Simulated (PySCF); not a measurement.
C₅H₇Cl₅.
Atom-mapped SMILES: `[CH3:1][C@@H:2]([CH2:3][CH:4]([Cl:5])[Cl:6])[C:7]([Cl:8])([Cl:9])[Cl:10]` (hydrogens: H11, H12, H13 on C1; H14 on C2; H15, H16 on C3; H17 on C4)

Method: PySCF, PBE0-D3(BJ)/def2-SVP geometry optimisation, gas phase.

(1) List the bond lengths, angles and torsions at this level.

Answers

(1) 
```tsv
bond	length (Å)
C1–C2	1.523
C2–C3	1.530
C3–C4	1.513
C4–Cl5	1.786
C4–Cl6	1.779
C2–C7	1.537
C7–Cl8, C7–Cl9, C7–Cl10	1.784
C1–H11, C1–H12, C1–H13	1.099
C2–H14	1.103
C3–H15	1.099
C3–H16	1.102
C4–H17	1.096
```

Bonds in one row agree within 0.01 Å and their mean is given. A selection of angles:
```tsv
angle	degrees
C1–C2–C3	112.3
C1–C2–C7	112.2
C3–C2–C7	110.8
C2–C3–C4	114.2
C3–C4–Cl5	111.6
C3–C4–Cl6	109.6
Cl5–C4–Cl6	110.5
C2–C7–Cl8	110.2
C2–C7–Cl9	110.7
Cl8–C7–Cl9	107.4
Cl8–C7–Cl10	108.6
```

Dihedral angles: C1–C2–C3–C4 -56° (synclinal); C2–C3–C4–Cl5 -57° (synclinal); C1–C2–C7–Cl8 58° (synclinal).

The C–C distances run from 1.513 Å (C3–C4, drawn single) to 1.537 Å (C2–C7, drawn single), a spread of 0.024 Å. Of the pairs four or more bonds apart, Cl9···H15 is among the closest relative to their van der Waals radii: 2.60 Å, 88 % of the sum of Bondi's values.

Point group: C1 (no symmetry element, even within 0.4 Å). No PBE0-D3(BJ)/def2-SVP frequencies stand behind this structure, so it isn't proved a minimum. One conformer, not necessarily the lowest.

The run took 1.8 min wall on one thread of an Arm Neoverse V2, shared host with 48 logical CPUs at a one-minute load of 11, and the process peaked at 0.92 GiB of memory. This is the geometry optimisation.
